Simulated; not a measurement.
Computed with an electronic-structure code on PBE0-D4/def2-TZVP structures; ΔE is electronic, products minus reactants. CBS: MP2 limit from def2 TZ/QZ plus the TZ coupled-cluster correction, frozen cores. Functionals use def2-TZVPP. B3LYP here is the variant with VWN-RPA as its local correlation; programs differ in this. Elements past krypton have def2 core potentials. For W outer-core shells are correlated without core-valence functions, which leaves a few kJ/mol of doubt a bond. Each species was taken in one conformer, which may not be the lowest.

`CN(C)[Si]N` + `[NH]=[W](=[NH])([Cl])[Cl]` → `CN(C)[Si]Cl` + `[NH]=[W](=[NH])([NH2])[Cl]`  (redistribution)

```csv
level,ΔE (eV)
BLYP-D4,-0.04
B3LYP-D4,-0.01
CAM-B3LYP-D4,-0.01
PBE,-0.04
r2SCAN0,0.02
HF/def2-TZVPP,0.05
HF/def2-QZVPP,0.06
SCS-MP2/def2-QZVPP,0.10
```

Q: What does CCSD(T)/CBS give? (Estimate.)

A: The calculation gave: 0.00 eV. The listed levels differ from it by -0.04, -0.01, -0.01, -0.04, 0.02, 0.05, 0.06, 0.10 eV.

Q: What do rigid-rotor, harmonic-oscillator terms from PBE0-D4/def2-TZVP frequencies (298.15 K, 1 bar) make of the CCSD(T)/CBS value? (An estimate is asked.)

A: The calculation gave: ΔZPE = +0.01 eV, ΔH = 0.00 eV, ΔS = -1 J/(mol·K), ΔG = 0.00 eV.

Largest T1 diagnostic among the species: 0.020.

Leaving LDA and LC-ωPBE aside and taking each functional with its dispersion term where it has one, the values, not all of them listed here, spread over 0.10 eV, from PBE-D4 to PBE-QIDH. From BLYP to BHLYP (50 % exact exchange), in def2-TZVPP and without D4, ΔE moves by +0.06 eV.

CCSD(T)/CBS has its own doubt, a few kJ/mol and more with outer-core shells, so smaller differences from it don't rank the levels.

Wall-clock times of runs on species here (7 to 13 atoms): BLYP-D4/def2-TZVPP single point (4 runs), 2.2 to 2.9 s each; PBE-D4/def2-TZVPP single point (4 runs), 2.2 to 3.2 s each; CAM-B3LYP-D4/def2-TZVPP single point (4 runs), 3 to 4.6 s each; B3LYP-D4/def2-TZVPP single point (4 runs), 4.1 to 6.5 s each; PBE0-D4/def2-TZVP relaxation (4 runs), 21 to 41 s each; CCSD(T)/def2-TZVPP single point (4 runs), 3.2 to 4.5 min each. They ran on 4 threads of Arm Neoverse V1 or Arm Neoverse V2. The hosts were shared with other jobs. The program was a development build.
